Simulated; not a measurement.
Bi, configuration [Hg] 6p3.

Method: scalar-relativistic Kohn-Sham, LDA (Slater exchange, Perdew-Wang correlation), spin-polarised, spherical densities, finite nucleus; open shells are filled with parallel spins first (spin-orbit coupling, left out, can overturn this in heavy ions); Fermi nuclear charge, rms radius 5.5211 fm; computed with a radial shooting solver on a logarithmic mesh with Libxc functionals.

Energy parts (eV):
part                       energy
total                  -585395.16
kinetic                 663288.94
electron-nucleus      -1463079.80
Hartree                 224821.17
exchange-correlation    -10425.48

Orbitals (lengths in bohr, moments of r in powers of bohr; <r^-3> diverges for s and p1/2; r(90%) holds 90 % of the orbital's charge):
[
 {"orbital": "1s up", "occ.": "1", "eigenvalue (eV)": "-90546.47", "<r^-3>": "-", "r(90%)": "0.0290"},
 {"orbital": "1s down", "occ.": "1", "eigenvalue (eV)": "-90546.43", "<r^-3>": "-", "r(90%)": "0.0290"},
 {"orbital": "2s up", "occ.": "1", "eigenvalue (eV)": "-16271.58", "<r^-3>": "-", "r(90%)": "0.104"},
 {"orbital": "2s down", "occ.": "1", "eigenvalue (eV)": "-16271.56", "<r^-3>": "-", "r(90%)": "0.104"},
 {"orbital": "2p up", "occ.": "3", "eigenvalue (eV)": "-13931.21", "<r^-3>": "31000", "r(90%)": "0.0989"},
 {"orbital": "2p down", "occ.": "3", "eigenvalue (eV)": "-13931.19", "<r^-3>": "31000", "r(90%)": "0.0989"},
 {"orbital": "3s up", "occ.": "1", "eigenvalue (eV)": "-3927.373", "<r^-3>": "-", "r(90%)": "0.252"},
 {"orbital": "3s down", "occ.": "1", "eigenvalue (eV)": "-3927.351", "<r^-3>": "-", "r(90%)": "0.252"},
 {"orbital": "3p up", "occ.": "3", "eigenvalue (eV)": "-3258.389", "<r^-3>": "7224", "r(90%)": "0.260"},
 {"orbital": "3p down", "occ.": "3", "eigenvalue (eV)": "-3258.364", "<r^-3>": "7224", "r(90%)": "0.260"},
 {"orbital": "3d up", "occ.": "5", "eigenvalue (eV)": "-2583.560", "<r^-3>": "871.0", "r(90%)": "0.244"},
 {"orbital": "3d down", "occ.": "5", "eigenvalue (eV)": "-2583.538", "<r^-3>": "871.0", "r(90%)": "0.244"},
 {"orbital": "4s up", "occ.": "1", "eigenvalue (eV)": "-900.4298", "<r^-3>": "-", "r(90%)": "0.541"},
 {"orbital": "4s down", "occ.": "1", "eigenvalue (eV)": "-900.3940", "<r^-3>": "-", "r(90%)": "0.541"},
 {"orbital": "4p up", "occ.": "3", "eigenvalue (eV)": "-681.0583", "<r^-3>": "1791", "r(90%)": "0.583"},
 {"orbital": "4p down", "occ.": "3", "eigenvalue (eV)": "-681.0192", "<r^-3>": "1792", "r(90%)": "0.583"},
 {"orbital": "4d up", "occ.": "5", "eigenvalue (eV)": "-429.7251", "<r^-3>": "191.6", "r(90%)": "0.629"},
 {"orbital": "4d down", "occ.": "5", "eigenvalue (eV)": "-429.6818", "<r^-3>": "191.6", "r(90%)": "0.629"},
 {"orbital": "5s up", "occ.": "1", "eigenvalue (eV)": "-157.7246", "<r^-3>": "-", "r(90%)": "1.18"},
 {"orbital": "5s down", "occ.": "1", "eigenvalue (eV)": "-157.6264", "<r^-3>": "-", "r(90%)": "1.18"},
 {"orbital": "4f up", "occ.": "7", "eigenvalue (eV)": "-152.7708", "<r^-3>": "39.38", "r(90%)": "0.698"},
 {"orbital": "4f down", "occ.": "7", "eigenvalue (eV)": "-152.7228", "<r^-3>": "39.39", "r(90%)": "0.698"},
 {"orbital": "5p up", "occ.": "3", "eigenvalue (eV)": "-95.8173", "<r^-3>": "346.0", "r(90%)": "1.37"},
 {"orbital": "5p down", "occ.": "3", "eigenvalue (eV)": "-95.7014", "<r^-3>": "346.4", "r(90%)": "1.36"},
 {"orbital": "5d up", "occ.": "5", "eigenvalue (eV)": "-27.1464", "<r^-3>": "24.22", "r(90%)": "1.87"},
 {"orbital": "5d down", "occ.": "5", "eigenvalue (eV)": "-26.8232", "<r^-3>": "24.55", "r(90%)": "1.85"},
 {"orbital": "6s up", "occ.": "1", "eigenvalue (eV)": "-15.1596", "<r^-3>": "-", "r(90%)": "3.18"},
 {"orbital": "6s down", "occ.": "1", "eigenvalue (eV)": "-13.8435", "<r^-3>": "-", "r(90%)": "3.16"},
 {"orbital": "6p up", "occ.": "3", "eigenvalue (eV)": "-5.2669", "<r^-3>": "26.61", "r(90%)": "4.54"},
 {"orbital": "6p down", "occ.": "0", "eigenvalue (eV)": "-3.7883", "<r^-3>": "26.00", "r(90%)": "4.80"}
]

The highest occupied level is 6p up at -5.267 eV. The spin density at the nucleus is -14.64 e/bohr^3 (1s -0.69, 2s 0.21, 3s 0.15, 4s -0.06, 5s -0.01, 6s -14.24). Spin moment in Bohr magnetons: 3. The density falls to 0.001 e/bohr^3 at r = 4.75 bohr. For comparison, the ionisation energy in NIST's Atomic Spectra Database is 7.286 eV (measured). In exact Kohn-Sham theory the highest level is minus the ionisation energy, but local and semilocal functionals leave it too shallow, through self-interaction and a potential that decays too fast; potentials with the right tail come closer. The electron density at the nucleus is 3.2e+06 e/bohr^3 (large components only).

The calculation behind this took 0.31 s (wall time) on one thread (processor not recorded).
